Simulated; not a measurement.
CH2Cl, charge +1, singlet, at a GFN2-xTB geometry (a state made from the parent by changing its charge); MP2/6-31G.

Here is a job for the program.
Input:
```yaml
crystal:
  periodic: [false, false, false]
  atoms:
    - {symbol: C, position_ang: [-1.02179729, 0.00441857, -0.05802083]}
    - {symbol: Cl, position_ang: [0.54796997, -0.00236959, 0.03111544]}
    - {symbol: H, position_ang: [-1.58802518, 0.94412265, -0.09525762]}
    - {symbol: H, position_ang: [-1.59668052, -0.93035099, -0.08557986]}
basis:
  gaussian:
    orbitals: 6-31G
total_charge: 1
magnetization: {spin_polarized: false}
correlation: {method: mp2}
```

Output, abridged:

```
Functional definition: HF
332 factors; integrals over basis functions are off by at most 2.7e-4 eV
mean field evaluation 1: about -13552.9670 eV, gradient 1.4e1 eV
mean field evaluation 2: about -13552.9703 eV, gradient 1.4e1 eV
mean field evaluation 4: about -13553.5940 eV, gradient 1.7e0 eV
mean field evaluation 8: about -13553.6073 eV, gradient 1.1e-2 eV
mean field -13553.60727809 eV, -498.0858805049 hartree, gradient 2.2e-6 eV, S^2 0.000000; 0 other end points of the search recorded, 0 dependent functions left out
6 core orbitals not correlated
reference -13553.60727809 eV, -498.0858805049 hartree; 6, 6 occupied and 14, 14 virtual orbitals, 332 factors
second order -3.50015390 eV of doubles, -0.00000000 eV of singles
Total energy: -13557.10743199 eV, -498.2145087881 hartree
```
